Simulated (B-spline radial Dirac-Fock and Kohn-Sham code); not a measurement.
# Binding energies of Lr³⁺

System: lawrencium as Lr³⁺, configuration [Rn] 5f14, inside a Watson sphere of charge -3 and radius 2 Å (a model of the Madelung potential; inside it an electron's potential energy is raised by 21.6 eV); nuclear rms radius 5.9465 fm (A = 266).

These are calculated numbers from an atomic code on a B-spline grid; the model is Dirac-Fock (average of configuration) total-energy differences with a finite nucleus, the Breit interaction including its frequency dependence, and self-energy and vacuum-polarisation corrections. Correlation energy is missing from these numbers. Energies are counted from the vacuum level.

All terms are in eV, carry their sign (relaxation lowers the binding energy) and add up to the binding energy; ⟨r⟩ is the mean radius of the orbital in the initial state.

| subshell | −ε (Koopmans) | relaxation | Gaunt | retardation | self-energy | vacuum polarisation | binding energy | ⟨r⟩ (bohr) |
| --- | --- | --- | --- | --- | --- | --- | --- | --- |
| K (1s) | 154190.6 | -118.40 | -796.21 | 77.61 | -550.59 | 164.81 | 152967.8 | 0.011 |
| L1 (2s) | 30338.3 | -71.37 | -103.62 | 8.49 | -98.02 | 28.97 | 30102.7 | 0.047 |
| L2 (2p1/2) | 29359.6 | -78.21 | -172.53 | 14.48 | -15.06 | 5.22 | 29113.5 | 0.037 |
| L3 (2p3/2) | 22523.4 | -69.33 | -101.50 | 25.89 | -9.14 | -0.79 | 22368.5 | 0.049 |
| M1 (3s) | 8023.1 | -42.01 | -21.75 | 1.91 | -23.01 | 6.92 | 7945.2 | 0.123 |
| M2 (3p1/2) | 7572.1 | -43.98 | -35.52 | 2.34 | -4.20 | 1.40 | 7492.1 | 0.115 |
| M3 (3p3/2) | 5937.6 | -39.06 | -20.32 | 5.47 | -2.59 | -0.25 | 5880.9 | 0.136 |
| M4 (3d3/2) | 5245.2 | -43.27 | -15.64 | 1.62 | 1.26 | -0.28 | 5188.9 | 0.117 |
| M5 (3d5/2) | 4940.8 | -41.76 | -11.10 | 1.76 | 0.52 | -0.26 | 4890.0 | 0.123 |
| N1 (4s) | 2226.4 | -21.42 | -5.41 | 0.48 | -6.40 | 1.94 | 2195.6 | 0.265 |
| N2 (4p1/2) | 2014.0 | -21.76 | -8.88 | 0.55 | -1.07 | 0.38 | 1983.2 | 0.262 |
| N3 (4p3/2) | 1559.6 | -19.12 | -4.56 | 1.39 | -0.64 | -0.08 | 1536.5 | 0.301 |
| N4 (4d3/2) | 1227.6 | -19.67 | -2.86 | 0.25 | 0.37 | -0.09 | 1205.6 | 0.294 |
| N5 (4d5/2) | 1148.0 | -18.95 | -1.73 | 0.30 | 0.19 | -0.08 | 1127.7 | 0.305 |
| N6 (4f5/2) | 710.9 | -20.26 | -0.25 | -0.11 | 0.36 | -0.07 | 690.6 | 0.287 |
| N7 (4f7/2) | 688.7 | -19.86 | 0.27 | -0.10 | 0.28 | -0.06 | 669.2 | 0.292 |
| O1 (5s) | 542.3 | -9.57 | -1.34 | 0.11 | -1.74 | 0.53 | 530.3 | 0.540 |
| O2 (5p1/2) | 451.1 | -9.23 | -2.13 | 0.11 | -0.26 | 0.10 | 439.7 | 0.555 |
| O3 (5p3/2) | 331.8 | -7.52 | -0.97 | 0.33 | -0.14 | -0.03 | 323.4 | 0.635 |
| O4 (5d3/2) | 197.0 | -6.61 | -0.43 | 0.03 | 0.10 | -0.02 | 190.1 | 0.691 |
| O5 (5d5/2) | 179.0 | -6.11 | -0.18 | 0.04 | 0.06 | -0.02 | 172.8 | 0.719 |
| O6 (5f5/2) | 26.29 | -3.83 | 0.12 | -0.03 | 0.06 | -0.01 | 22.60 | 0.956 |
| O7 (5f7/2) | 23.39 | -3.55 | 0.18 | -0.03 | 0.05 | -0.01 | 20.03 | 0.987 |
| P1 (6s) | 87.43 | -1.80 | -0.25 | 0.02 | -0.37 | 0.11 | 85.14 | 1.190 |
| P2 (6p1/2) | 56.92 | -1.53 | -0.35 | 0.01 | -0.04 | 0.02 | 55.02 | 1.299 |
| P3 (6p3/2) | 36.07 | -0.86 | -0.12 | 0.05 | -0.01 | -0.01 | 35.11 | 1.556 |

For the deepest level, K (1s), the Breit terms make up -0.470 % of the binding energy, QED -0.252 % and orbital relaxation -0.077 %.

Spin-orbit splittings: 2p 6745.0 eV, 3p 1611.2 eV, 3d 298.9 eV, 4p 446.7 eV, 4d 77.89 eV, 4f 21.40 eV, 5p 116.3 eV, 5d 17.33 eV.
